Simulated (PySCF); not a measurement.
A side-by-side comparison of computed properties.

First species: C₆H₆O₂Si.
SMILES with atom numbers: `[CH:1]#[C:2][C@@H:3]1[C:4](=[O:5])[SiH2:6][C@@H:7]1[CH:8]=[O:9]` (hydrogens: H10 on C1; H11 on C3; H12, H13 on Si6; H14 on C7; H15 on C8)

Second species: C₈H₈O.
SMILES: `c1cccc(C)c(c1)=O`

Levels: B3LYP/def2-SVPD for dipole moment, HOMO energy, LUMO energy, HOMO–LUMO gap, static isotropic polarisability and electronic spatial extent ⟨r²⟩ about the centre of nuclear charge; TDDFT B3LYP/def2-SVPD for lowest singlet excitation; TDA B3LYP/def2-SVPD for lowest triplet excitation (Tamm–Dancoff); GFN2-xTB for rotational constant A and rotational constant C. Geometries: GFN2-xTB. Each species is one conformer at its optimised geometry, gas phase, non-relativistic unless stated; the electronic structure was computed with PySCF and density fitting.

Dipoles, sizes and rotational constants follow the conformer. The torsions of the flexible species, by atom-mapped SMILES:
- `[CH:1]#[C:2][C@@H:3]1[C:4](=[O:5])[SiH2:6][C@@H:7]1[CH:8]=[O:9]`: Si6–C7–C8–O9 90°

```tsv
property	column X	column Y
dipole moment	4.15 D	0.85 D
HOMO energy	-6.63 eV	-7.04 eV
LUMO energy	-2.42 eV	-2.32 eV
HOMO–LUMO gap	4.21 eV	4.72 eV
lowest singlet excitation	3.48 eV	3.24 eV
lowest triplet excitation (Tamm–Dancoff)	2.45 eV	2.65 eV
static isotropic polarisability	101.7 au	99.5 au
electronic spatial extent ⟨r²⟩ about the centre of nuclear charge	1134 bohr²	1366 bohr²
rotational constant A	2.676 GHz	1.849 GHz
rotational constant C	1.023 GHz	0.845 GHz
```

(1) Which column belongs to which species?

(2) How does each property change from the first species to the second?

Answers

(1) Column X is the second species and column Y the first. The first has 15 atoms and 72 electrons, the second 17 and 64.

(2) dipole moment +3.30 D; HOMO energy +0.41 eV; LUMO energy -0.10 eV; HOMO–LUMO gap -0.51 eV; lowest singlet excitation +0.24 eV; lowest triplet excitation (Tamm–Dancoff) -0.20 eV; static isotropic polarisability +2.2 au; electronic spatial extent ⟨r²⟩ about the centre of nuclear charge -232 bohr²; rotational constant A +0.827 GHz; rotational constant C +0.178 GHz.

On the first: S1 lies 1.48 eV below the HOMO–LUMO gap; its leading configuration is HOMO→LUMO, weight 0.88. The 8 singlets span 3.24 to 5.50 eV, and their oscillator strengths add up to 0.10.

On the second: The polarisability is 15.07 Å³ as a volume (1 au = 0.148185 Å³), or 1.59 au for each of the 64 electrons.

Timing: of two timed runs behind this (TDDFT B3LYP/def2-SVPD; inputs of 15 to 17 atoms), the shorter needed 40 s of wall time and the longer 87 s, on one thread of Arm Neoverse N1 (where recorded). Some hosts were shared with other jobs, which can slow a run.
